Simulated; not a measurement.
The numbers below are computed, except where a source is named.
Kinetic energies: the exact non-interacting value of the Kohn-Sham orbitals and orbital-free approximations, as 100 (|E| - |E exact|)/|E exact|, negative where the magnitude is too small. Species: Ra [Rn] 7s2; He [He]; P4+ [Ne] 3s1; Br2+ [Ar] 3d10 4s2 4p3. Level of theory: non-relativistic Kohn-Sham, exchange-only B88, spin-polarised, spherical densities, point nucleus (a radial shooting solver on a logarithmic mesh with Libxc functionals). Every spin shell is full or empty, so the densities are truly spherical. Functionals are evaluated on that one density, not self-consistently.

functional            Ra       He      P4+     Br2+
exact (hartree)  23094.3  2.86338  336.725  2571.38
Thomas-Fermi       -4.46   -11.44    -7.41    -5.95
von Weizsacker    -65.72    0.00   -37.12   -53.16
TF + vW/9          -0.65    -0.33    -0.42    -0.74
TF + vW/5          +2.39    +8.56    +5.17    +3.42
LC94               +0.04    -0.63    +0.23    +0.02
Thakkar            -0.79    -0.31    +0.05    -0.49
LKT               +15.36   +58.61   +32.16   +22.05
PG1               +11.96   +50.90   +26.20   +17.43
DePristo-Kress     -0.19    -0.61    +0.17    -0.09
Ernzerhof          -0.45    +2.86    +0.32    -0.39

Time and hardware: 4 timed runs behind this took 0.14 to 0.61 s of wall time each, on one thread (processor not recorded).
